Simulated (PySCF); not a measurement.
Electron correlation in Ac⁶²⁺ (actinium, charge +62)

[Ar] 3d9, 2D determinant. Computed with PySCF 2.14 in an uncontracted even-tempered set (17 s from 17 bohr⁻², ratio 2.5; 13 p from 23 bohr⁻², ratio 2.5; 7 d from 23 bohr⁻², ratio 2.5; 4 f from 92 bohr⁻², ratio 2.7; 3 g from 140 bohr⁻², ratio 2.7), with scalar relativity by spin-free X2C-1e. Frozen: [Ne]; 17 electrons correlated; the 27 highest virtual orbitals of each spin left out.

MP2 pair energies summed by pair of shells (mhartree):

```
 pair   energy  share (%)
3d-3d  -331.86       45.2
3p-3d  -237.66       32.4
3p-3p   -69.21        9.4
3s-3d   -53.81        7.3
3s-3p   -35.70        4.9
3s-3s    -5.53        0.8
```

Total MP2 correlation energy: -733.76 mhartree.

At this charge the one-electron X2C treatment keeps the bare 1/r₁₂, with no two-electron picture change or Breit term. The effect here is smaller than on the frozen 1s shell; and a scalar Hamiltonian misses the large spin-orbit splitting of the p shells, which matters for ns² → np² pairs.
